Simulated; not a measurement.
Values are calculated unless marked as measured or tabulated.
Ti, 22 electrons, occupied as [Ar] 3d2 4s2. Code: a radial shooting solver on a logarithmic mesh with Libxc functionals. Model: scalar-relativistic Kohn-Sham, r2SCAN, spin-polarised, spherical densities, finite nucleus; open shells are filled with parallel spins first; meta-GGA in the generalised Kohn-Sham scheme; Fermi nuclear charge, rms radius 3.5921 fm.

Normalised radial functions P(r) = r R(r), r in bohr:

```
   r/bohr * 4s down (the largest magnitude, 0.567, reaches the edge; | marks zero)
 0.006828                             | *
 0.007823                             | *
 0.008963                             | *
  0.01027                             | *
  0.01176                             | *
  0.01348                             |  *
  0.01544                             |  *
  0.01769                             |  *
  0.02027                             |  *
  0.02322                             |  *
   0.0266                             |   *
  0.03048                             |   *
  0.03492                             |   *
  0.04001                             |   *
  0.04584                             |  *
  0.05251                             |  *
  0.06065                             |  *
  0.06948                             | *
  0.07961                             |*
   0.0912                             *
   0.1045                            *|
   0.1197                          *  |
   0.1372                         *   |
   0.1571                        *    |
     0.18                       *     |
   0.2062                      *      |
   0.2363                       *     |
   0.2707                       *     |
   0.3102                         *   |
   0.3553                           * |
   0.4071                             |*
   0.4664                             |   *
   0.5387                             |      *
   0.6171                             |         *
    0.707                             |          *
     0.81                             |          *
    0.928                             |        *
    1.063                             |     *
    1.218                             |*
    1.396                        *    |
    1.599                   *         |
    1.832             *               |
    2.099         *                   |
    2.404     *                       |
    2.755  *                          |
    3.156  *                          |
    3.616   *                         |
    4.143      *                      |
    4.784          *                  |
    5.481              *              |
     6.28                  *          |
    7.195                      *      |
    8.243                         *   |
    9.443                           * |
    10.82                            *|
     12.4                             *
```

4s down: eigenvalue -4.243 eV, 3 radial nodes at r = 0.0910, 0.389, 1.25 bohr, <r> = 3.71 bohr, 90 % of the charge inside 5.59 bohr.

Cost: the run behind this needed 0.24 s (wall time) on one thread (processor not recorded).
